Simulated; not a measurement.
The numbers below are computed, except where a source is named.
All-electron atom: Au2+ in [Xe] 4f14 5d8.75 5f0.25 (fractional occupations, a model configuration).

Level of theory: non-relativistic Kohn-Sham, r2SCAN, spin-polarised, spherical densities, point nucleus; open shells are filled with parallel spins first (spin-orbit coupling, left out, can overturn this in heavy ions); meta-GGA in the generalised Kohn-Sham scheme; relativity is left out, which matters for an element this heavy (a radial shooting solver on a logarithmic mesh with Libxc functionals).

Energy parts (eV):
total: -486225.19
kinetic: 486108.43
electron-nucleus: -1156358.48
Hartree: 193325.61
exchange-correlation: -9300.75

Orbitals (lengths in bohr, moments of r in powers of bohr):
[
 {"orbital": "1s down", "occ.": "1", "eigenvalue (eV)": "-73180.93", "<r^4>": "6.076e-07"},
 {"orbital": "1s up", "occ.": "1", "eigenvalue (eV)": "-73180.92", "<r^4>": "6.076e-07"},
 {"orbital": "2s up", "occ.": "1", "eigenvalue (eV)": "-12258.68", "<r^4>": "0.00009781"},
 {"orbital": "2s down", "occ.": "1", "eigenvalue (eV)": "-12258.51", "<r^4>": "0.00009781"},
 {"orbital": "2p up", "occ.": "3", "eigenvalue (eV)": "-11780.54", "<r^4>": "0.00006130"},
 {"orbital": "2p down", "occ.": "3", "eigenvalue (eV)": "-11780.42", "<r^4>": "0.00006130"},
 {"orbital": "3s up", "occ.": "1", "eigenvalue (eV)": "-2896.142", "<r^4>": "0.003319"},
 {"orbital": "3s down", "occ.": "1", "eigenvalue (eV)": "-2896.113", "<r^4>": "0.003319"},
 {"orbital": "3p up", "occ.": "3", "eigenvalue (eV)": "-2671.112", "<r^4>": "0.002940"},
 {"orbital": "3p down", "occ.": "3", "eigenvalue (eV)": "-2671.074", "<r^4>": "0.002939"},
 {"orbital": "3d up", "occ.": "5", "eigenvalue (eV)": "-2252.116", "<r^4>": "0.001962"},
 {"orbital": "3d down", "occ.": "5", "eigenvalue (eV)": "-2252.018", "<r^4>": "0.001962"},
 {"orbital": "4s up", "occ.": "1", "eigenvalue (eV)": "-636.1426", "<r^4>": "0.07338"},
 {"orbital": "4s down", "occ.": "1", "eigenvalue (eV)": "-636.0585", "<r^4>": "0.07337"},
 {"orbital": "4p up", "occ.": "3", "eigenvalue (eV)": "-538.2409", "<r^4>": "0.07936"},
 {"orbital": "4p down", "occ.": "3", "eigenvalue (eV)": "-538.1441", "<r^4>": "0.07933"},
 {"orbital": "4d up", "occ.": "5", "eigenvalue (eV)": "-358.7561", "<r^4>": "0.09475"},
 {"orbital": "4d down", "occ.": "5", "eigenvalue (eV)": "-358.6263", "<r^4>": "0.09465"},
 {"orbital": "4f up", "occ.": "7", "eigenvalue (eV)": "-119.3386", "<r^4>": "0.1650"},
 {"orbital": "4f down", "occ.": "7", "eigenvalue (eV)": "-119.1654", "<r^4>": "0.1637"},
 {"orbital": "5s up", "occ.": "1", "eigenvalue (eV)": "-110.8344", "<r^4>": "2.038"},
 {"orbital": "5s down", "occ.": "1", "eigenvalue (eV)": "-109.8422", "<r^4>": "2.028"},
 {"orbital": "5p up", "occ.": "3", "eigenvalue (eV)": "-79.7336", "<r^4>": "2.953"},
 {"orbital": "5p down", "occ.": "3", "eigenvalue (eV)": "-78.6751", "<r^4>": "2.943"},
 {"orbital": "5d up", "occ.": "5", "eigenvalue (eV)": "-31.0339", "<r^4>": "10.18"},
 {"orbital": "5d down", "occ.": "3.75", "eigenvalue (eV)": "-29.9391", "<r^4>": "10.45"},
 {"orbital": "5f up", "occ.": "0.25", "eigenvalue (eV)": "-5.0010", "<r^4>": "3909"}
]

The highest occupied level is 5f up at -5.001 eV. Summed over all electrons, <r^2> = 53.96 bohr^2, which gives a Langevin (diamagnetic) susceptibility term of -42.7 x 10^-6 cm^3/mol. Spin moment in Bohr magnetons: 1.5. The density falls to 0.001 e/bohr^3 at r = 3.43 bohr. The electron density at the nucleus is 3.538e+05 e/bohr^3.

Timing: the calculation behind this took 0.23 s (wall time) on one thread (processor not recorded).
